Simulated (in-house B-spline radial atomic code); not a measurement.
A run on Mo4+ (an excited or competing configuration) that did not converge. Method: scalar-relativistic (X2C) wB97X, spin-polarised, spherical fractional occupations, exact exchange averaged over the configuration, Fermi nucleus of rms radius 4.4091 fm; computed with an all-electron radial atomic-structure program (B-spline basis).

Command:
```bash
python run_scf.py task.json out
```
Settings (nuclear radius in fm, mass in u):
```
Z                42
configuration    [Ar] 3d9 4s2 4p6 4d2 4f1
hamiltonian      x2c
method           wb97x
spin_polarised   True
nucleus          fermi
rms_radius       4.4091
atomic_mass      97.9054
speed_of_light   137.035999084
exact_exchange   averaged over the configuration
```

First and last ten iterations of the last attempt (damped for 15 steps, keeping 80 % of the old Fock matrix, then DIIS):
```
 iter        energy (Eh)    residual
    1       -4026.777233    5.74e-01
    2       -4032.902378    3.06e-01
    3       -4034.198748    2.04e-01
    4       -4034.850580    1.42e-01
    5       -4035.172396    1.00e-01
    6       -4035.328700    7.10e-02
    7       -4035.403730    5.08e-02
    8       -4035.439536    3.67e-02
    9       -4035.456616    2.67e-02
   10       -4035.464797    1.96e-02
  111       -4035.472620    1.31e-06
  112       -4035.472620    1.94e-06
  113       -4035.472620    1.94e-06
  114       -4035.472620    1.64e-06
  115       -4035.472620    2.22e-06
  116       -4035.472620    1.95e-06
  117       -4035.472620    4.11e-06
  118       -4035.472620    1.55e-06
  119       -4035.472620    1.45e-06
  120       -4035.472620    1.41e-06
 not converged after 120 iterations
```

The smallest residual met was 8.2e-07; the threshold is about 4e-07. Over the last five steps the energy moves by less than 1e-08 hartree, but the orbitals didn't meet the threshold. Run time, properties included: 14 s on 1 thread of Intel(R) Xeon(R) 6975P-C (shared host).
